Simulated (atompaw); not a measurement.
# Plane-wave convergence, PAW (atompaw) potential for Os

osmium (Os), PAW, made with atompaw 4.2.0.5 (PBE, scalar-relativistic). Core [Kr] 4d10 4f14, reference 5s2 5p6 5d6.5 6s1.5 6p0. Waves: 5s (bound): rc 1.50 bohr; 6s (bound): rc 1.40 bohr; 5p (bound): rc 1.95 bohr; 6p (bound, empty): rc 1.75 bohr; 5d (bound): rc 2.65 bohr; 5d channel at 1.15 Ry: rc 2.65 bohr. Local part: ultrasoft scheme with l = 3 at 0 Ry, radius 2.25 bohr. Core correction: smooth core density matched at 1.40 bohr. Augmentation charge: gaussian compensation charge, radius 2.10 bohr; PAW radius 2.65 bohr; waves and projectors: custom rrkj gramschmidtortho.

The pseudo-atom Hamiltonian at the reference potential is diagonalised in spherical Bessel functions j_l(qr) that vanish at 20 bohr, with q² up to the cutoff. All-electron valence levels (Ry): 5s -6.6390, 6s -0.4247, 5p -3.6527, 6p -0.0825, 5d -0.4006.

How do the lowest levels (Ry) of each channel move with the cutoff, and are there ghosts?

| cutoff (Ry) | s #1 | s #2 | p #1 | p #2 | d #1 | f #1 | f #2 | Σ f·Δε (mRy) |
| --- | --- | --- | --- | --- | --- | --- | --- | --- |
| 8 | -6.1379 | -0.3548 | -3.2493 | -0.0456 | -0.3747 | 0.1120 | 0.2351 | 3696.2 |
| 12 | -6.4927 | -0.4012 | -3.5632 | -0.0607 | -0.3983 | 0.1120 | 0.2350 | 880.3 |
| 18 | -6.6191 | -0.4197 | -3.6462 | -0.0695 | -0.4003 | 0.1120 | 0.2350 | 88.5 |
| 25 | -6.6370 | -0.4232 | -3.6523 | -0.0750 | -0.4006 | 0.1120 | 0.2350 | 9.3 |
| 30 | -6.6384 | -0.4240 | -3.6523 | -0.0786 | -0.4006 | 0.1120 | 0.2350 | 4.8 |
| 40 | -6.6386 | -0.4245 | -3.6526 | -0.0821 | -0.4006 | 0.1120 | 0.2350 | 1.5 |
| 50 | -6.6389 | -0.4246 | -3.6527 | -0.0824 | -0.4006 | 0.1120 | 0.2350 | 0.7 |
| 60 | -6.6389 | -0.4247 | -3.6527 | -0.0824 | -0.4006 | 0.1120 | 0.2350 | 0.3 |
| 400 | -6.6390 | -0.4247 | -3.6527 | -0.0825 | -0.4006 | 0.1120 | 0.2350 | 0.0 |

Result: no extra level below or beside the all-electron valence levels (s, p, d, f tested); 10 mRy is reached at 25 Ry and 1 mRy at 50 Ry.

Timing: the atompaw run behind this took 47 s (wall time) on one thread (processor not recorded).
